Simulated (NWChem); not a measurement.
```json
[
 {"": "A", "SMILES": "[OH][HfH2][OH]", "formula": "HfH4O2", "geometry optimised at": "PBE0/def2-SVP"},
 {"": "B", "SMILES": "[Cl][Sn][I]", "formula": "SnICl, singlet", "geometry optimised at": "PBE0/def2-SVP"},
 {"": "C", "SMILES": "OB(O)C#C", "formula": "C2H3BO2", "geometry optimised at": "PBE0/def2-SVP"},
 {"": "D", "SMILES": "NC[SiH3]", "formula": "CH7NSi", "geometry optimised at": "PBE0/def2-SVP"}
]
```

Problem. Rank by dipole moment, lowest first, as NWChem gives it at B3LYP/def2-SVP; def2 core potentials past Kr. Flexible species stand in one conformer each, which need not be the lowest.

Solution. D (1.71 D), C (2.66 D), B (2.95 D), A (3.49 D)
